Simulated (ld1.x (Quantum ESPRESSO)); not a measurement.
# thallium (Tl): ultrasoft pseudisation with PBE, scalar-relativistic reference atom.

```json
{"Element": "thallium", "Generator": "ld1.x (Quantum ESPRESSO) 7.5", "Type": "ultrasoft", "Functional": "PBE", "Relativity": "scalar-relativistic", "Frozen core": "[Xe]", "Valence charge": "27", "Reference configuration": "4f14 5d10 6s2 6p0 (charge +1)", "Partial waves": "6s (bound): rcut 1.65, rcutus 1.80 bohr; 6s channel at -0.6 Ry: rcut 1.65, rcutus 1.80 bohr; 6p (bound, empty): rcut 2.30, rcutus 2.90 bohr; 6p channel at 2.6 Ry: rcut 2.30, rcutus 2.90 bohr; 5d (bound): rcut 1.00, rcutus 1.35 bohr; 5d channel at 0.45 Ry: rcut 1.00, rcutus 1.35 bohr; 4f (bound): rcut 0.85, rcutus 1.05 bohr; 4f channel at -8.6 Ry: rcut 0.85, rcutus 1.05 bohr", "Local potential": "all-electron potential smoothed inside 1.75 bohr (lloc = -1)", "Core correction": "none", "Augmentation charge": "PSQ, inside the norm-conserving radii"}
```

All-electron outer shells of the reference configuration (PBE, scalar-relativistic, ld1.x):

| shell | level (eV) | outermost node (bohr) | outermost maximum (bohr) |
| --- | --- | --- | --- |
| 5s | -138.28 | 0.46 | 0.80 |
| 4f | -121.30 | – | 0.36 |
| 5p | -83.39 | 0.50 | 0.91 |
| 5d | -22.75 | 0.53 | 1.11 |
| 6s | -16.31 | 1.04 | 2.05 |
| 6p | -8.19 | 1.22 | 2.70 |

Question: Does this generation succeed?

Answer: No. ld1.x (Quantum ESPRESSO) 7.5 stopped with "compute_chi: chi too large beyond r_c": the function χ = (ε − T − V_loc)φ does not vanish beyond the cutoff radius.

Run time: the calculation behind this lasted 0.11 s of wall time on one thread (processor not recorded).
